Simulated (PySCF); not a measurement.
Choosing a molecule for a target property.

Each SMILES stands for a single optimised conformer of the isolated species, non-relativistic unless stated. Electronic properties by PySCF.

Dipoles, sizes and rotational constants follow the conformer. The torsions of the flexible species, by atom-mapped SMILES:
- `[CH:1]#[C:2][c:3]1[cH:4][cH:5][c:6]([S:7]([CH3:8])(=[O:9])=[O:10])[s:11]1`: C5–C6–S7–C8 107°
- `[F:1][C:2]([F:3])([F:4])/[CH:5]=[P:6]\[N:7]([SiH3:8])[SiH3:9]`: F1–C2–C5–P6 88°, C5–P6–N7–Si8 -54°
- `[CH3:1][CH2:2][C:3]([CH3:4])([CH3:5])[P@@H:6]([CH3:7])=[S:8]`: C1–C2–C3–C4 -61°, C2–C3–P6–C7 44°
- `[F:1][C:2]([F:3])=[C:4]([F:5])[c:6]1[cH:7][c:8]2[o:9][cH:10][cH:11][c:12]2[s:13]1`: C2–C4–C6–C7 180°
- `[CH3:1][S:2][Si@@H:3]([F:4])[CH2:5][C@@H:6]([CH3:7])[SiH3:8]`: C1–S2–Si3–F4 42°, S2–Si3–C5–C6 46°, Si3–C5–C6–C7 64°
- `[CH2:1]=[CH:2][C@@H:3]([CH3:4])[CH2:5][S:6](=[O:7])(=[O:8])[Cl:9]`: C1–C2–C3–C4 120°, C2–C3–C5–S6 177°, C3–C5–S6–O7 93°
- `[CH3:1][S:2][SiH2:3][CH2:4][SiH2:5][C@@H:6]([CH3:7])[F:8]`: C1–S2–Si3–C4 -179°, S2–Si3–C4–Si5 164°, Si3–C4–Si5–C6 51°, C4–Si5–C6–C7 176°
- `[SiH3:1][c:2]1[cH:3][cH:4][n:5][n:6]1[CH:7]1[CH2:8][CH2:9]1`: N5–N6–C7–C8 -43°
- `[CH3:1][C:2]([CH3:3])([CH3:4])[Si@H:5]([F:6])[S:7][SiH3:8]`: C1–C2–Si5–F6 180°, C2–Si5–S7–Si8 158°

**Question.** Wanted: HOMO–LUMO gap below 4.8 eV (PBE0/pcSseg-1) and smallest rotational constant below 0.5 GHz (GFN2-xTB), at GFN2-xTB geometries. Which candidate meets both?
A. `CCC(C)(C)[P@@H](C)=S`
B. `C#Cc1ccc(S(C)(=O)=O)s1`
C. `FC(F)=C(F)c1cc2occc2s1`
D. `FC(F)(F)/C=P\N([SiH3])[SiH3]`

**Answer.** C. Computed values:
| species | HOMO–LUMO gap | smallest rotational constant |
| --- | --- | --- |
| FC(F)=C(F)c1cc2occc2s1 | 4.60 eV | 0.334 GHz |
| FC(F)(F)/C=P\N([SiH3])[SiH3] | 5.07 eV | 0.619 GHz |
| C#Cc1ccc(S(C)(=O)=O)s1 | 5.18 eV | 0.447 GHz |
| CCC(C)(C)[P@@H](C)=S | 7.03 eV | 0.893 GHz |

**Question.** Wanted: HOMO energy between -8 eV and -7.4 eV (PBE0/pcSseg-1) and dipole moment below 1.7 D (PBE0/pcSseg-1), at GFN2-xTB geometries. Which candidate meets both?
A. `C=C[C@@H](C)CS(=O)(=O)Cl`
B. `CS[SiH2]C[SiH2][C@@H](C)F`
C. `C(F)(=C(c1sc2c(occ2)c1)F)F`
D. `C1(CC1)n1nccc1[SiH3]`
E. `CC(C)(C)[Si@H](F)S[SiH3]`
F. `C#Cc1ccc(S(C)(=O)=O)s1`
G. `[SiH3][C@H](C)C[Si@H](F)SC`

**Answer.** E. Computed values:
| species | HOMO energy | dipole moment |
| --- | --- | --- |
| C=C[C@@H](C)CS(=O)(=O)Cl | -8.16 eV | 4.22 D |
| CC(C)(C)[Si@H](F)S[SiH3] | -7.46 eV | 0.69 D |
| C#Cc1ccc(S(C)(=O)=O)s1 | -7.29 eV | 4.81 D |
| [SiH3][C@H](C)C[Si@H](F)SC | -7.06 eV | 0.97 D |
| C1(CC1)n1nccc1[SiH3] | -6.88 eV | 1.57 D |
| CS[SiH2]C[SiH2][C@@H](C)F | -6.58 eV | 1.80 D |
| C(F)(=C(c1sc2c(occ2)c1)F)F | -6.14 eV | 2.39 D |

Run times: 9 timed runs behind this (PBE0/pcSseg-1 NMR shielding; inputs of 16 to 23 atoms) took 45 s to 2.7 min of wall time each (median 66 s), on one thread of Intel Xeon 6975P-C or Intel Xeon at 2.5 GHz (where recorded). Some hosts were shared with other jobs.
